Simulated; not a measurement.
Bh III, 105 electrons, occupied as [Rn] 5f14 6d3 7s1 6f1 (not the ground configuration).

Calculated with a radial shooting solver on a logarithmic mesh with Libxc functionals: scalar-relativistic Kohn-Sham, MS2 meta-GGA, spin-polarised, spherical densities, finite nucleus; open shells are filled with parallel spins first (spin-orbit coupling, left out, can overturn this in heavy ions); meta-GGA in the generalised Kohn-Sham scheme; Fermi nuclear charge, rms radius 5.97 fm (estimated from 0.836 A^(1/3) + 0.57 fm).

Energy parts (eV):
total: -1128669.17
kinetic: 1439691.65
electron-nucleus: -2957066.15
Hartree: 405622.10
exchange-correlation: -16916.77

Orbitals (lengths in bohr, moments of r in powers of bohr):
orbital  occ.  eigenvalue (eV)      <r>      <r^2>       <r^4>
1s up       1        -169977.5  0.01069  0.0001649   8.304e-08
1s down     1        -169977.5  0.01069  0.0001649   8.304e-08
2s up       1        -33875.76  0.04481   0.002410  0.00001042
2s down     1        -33875.69  0.04481   0.002410  0.00001042
2p up       3        -26249.92  0.04411   0.002396  0.00001160
2p down     3        -26249.84  0.04411   0.002396  0.00001160
3s up       1        -8978.929   0.1164    0.01557   0.0003682
3s down     1        -8978.918   0.1164    0.01557   0.0003682
3p up       3        -6927.183   0.1247    0.01807   0.0005118
3p down     3        -6927.162   0.1247    0.01807   0.0005117
3d up       5        -5556.302   0.1146    0.01534   0.0004080
3d down     5        -5556.240   0.1146    0.01534   0.0004080
4s up       1        -2513.373   0.2488    0.06988    0.006951
4s down     1        -2513.291   0.2488    0.06988    0.006951
4p up       3        -1847.647   0.2755    0.08615     0.01073
4p down     3        -1847.581   0.2755    0.08615     0.01073
4d up       5        -1324.012   0.2846    0.09300     0.01310
4d down     5        -1323.923   0.2846    0.09299     0.01309
4f up       7        -820.2202   0.2720    0.08549     0.01240
4f down     7        -820.1275   0.2720    0.08548     0.01240
5s up       1        -633.9089   0.4971     0.2761      0.1058
5s down     1        -633.6854   0.4972     0.2762      0.1058
5p up       3        -416.8717   0.5696     0.3638      0.1868
5p down     3        -416.6871   0.5696     0.3639      0.1867
5d up       5        -231.1263   0.6488     0.4771      0.3369
5d down     5        -230.9385   0.6485     0.4766      0.3357
6s up       1        -122.2033    1.054      1.238       2.172
6s down     1        -121.2608    1.049      1.225       2.117
6p up       3         -68.6684    1.322      1.956       5.586
6p down     3         -66.8496    1.307      1.912       5.321
5f up       7         -61.1091   0.8301     0.8126       1.187
5f down     7         -60.6338   0.8243     0.7989       1.132
7s up       1         -27.3772    2.463      6.743       64.73
6d up       3         -27.3361    1.889      4.061       26.14
6d down     0         -24.3418    1.860      3.938       24.57
7s down     0         -23.9219    2.456      6.699       63.41
7p up       0         -16.7626    3.249      11.80       201.3
7d up       0          -8.5740    5.045      28.45        1161
6f up       1          -6.7168    4.750      25.98        1102

The highest occupied level is 6f up at -6.717 eV. The configuration is held as typed, so some empty levels lie below it. Spin moment in Bohr magnetons: 5. The spin density at the nucleus is 1166 e/bohr^3 (1s 4, 2s -6, 3s 3, 4s 9, 5s 3, 6s -109, 7s 1262). Summed over all electrons, <r^2> = 80.85 bohr^2, which gives a Langevin (diamagnetic) susceptibility term of -64 x 10^-6 cm^3/mol. The density falls to 0.001 e/bohr^3 at r = 4.56 bohr.

Run time: the calculation behind this took 0.46 s on one thread (processor not recorded).
